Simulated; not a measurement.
The gold ion Au8+, configuration [Xe] 4f13 5d4 (not the ground configuration). Method: scalar-relativistic Kohn-Sham, PBEsol, spin-polarised, spherical densities, finite nucleus; open shells are filled with parallel spins first (spin-orbit coupling, left out, can overturn this in heavy ions); Fermi nuclear charge, rms radius 5.4371 fm; computed with a radial shooting solver on a logarithmic mesh with Libxc functionals.

X-ray form factor f0, the Fourier transform of the density (f0(0) = 71):

| sin(theta)/lambda (1/angstrom) | f0 (electrons) |
|---|---|
| 0.05 | 70.570 |
| 0.1 | 69.319 |
| 0.15 | 67.355 |
| 0.2 | 64.836 |
| 0.25 | 61.940 |
| 0.3 | 58.846 |
| 0.4 | 52.630 |
| 0.5 | 46.963 |
| 0.6 | 42.089 |
| 0.8 | 34.365 |
| 1 | 28.433 |
| 1.25 | 22.818 |
| 1.5 | 18.958 |
| 2 | 14.708 |

The calculation behind this needed 0.9 s of wall time on one thread (processor not recorded).
